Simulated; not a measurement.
Reactions of `NB(F)F`.

Calculated with an electronic-structure code (gas phase, PBE0-D4/def2-TZVP geometries, no zero-point term in ΔE). CCSD(T)/CBS adds triple-zeta CCSD(T) − MP2 to the extrapolated MP2 energy (def2 sets, frozen cores). This one scheme is used for every species. Functionals use def2-TZVPP. B3LYP here is the variant with VWN-RPA as its local correlation; programs differ in this. def2 core potentials past Kr. For Ge, I outer-core shells are correlated without core-valence functions, which leaves a few kJ/mol of doubt a bond. Scalar relativity is left out up to krypton. Each species was taken in one conformer, which may not be the lowest.

| reaction | MP2/CBS(def2) (kJ/mol) | r2SCAN-D4 (kJ/mol) | B3LYP-D4 (kJ/mol) |
| --- | --- | --- | --- |
| `NB(F)F` + `CNC` → `CN(C)B(F)F` + NH₃ | -14 | -10 | -11 |
| `NB(F)F` + HI → `FB(F)I` + NH₃ | 58 | 66 | 71 |
| `NB(F)F` + CH₃NH₂ → `CNB(F)F` + NH₃ | -10 | -8 | -9 |
| `NB(F)F` + `[OH][GeH3]` → `NB(F)[O][GeH3]` + H–F | 6 | 16 | 14 |
| `NB(F)F` + H₂O → `OB(F)F` + NH₃ | -13 | -18 | -15 |

Q: Give the CCSD(T)/CBS values in the same order. (Best estimate.)

A: The calculation gave: -13, 64, -10, 8, -15 kJ/mol.

Largest T1 diagnostic: 0.012, for `OB(F)F`.

Wall-clock times of runs on species here (2 to 12 atoms): PBE0-D4/def2-TZVPP single point (13 runs), 0.15 to 7.5 s each; PBE0-D4/def2-TZVP vibrational analysis (12 runs), 0.8 s to 3.2 min each. They ran on 2 to 4 threads of various AMD EPYC, Arm Neoverse and Intel Xeon processors (where recorded). Some hosts were shared, and the program was a development build.
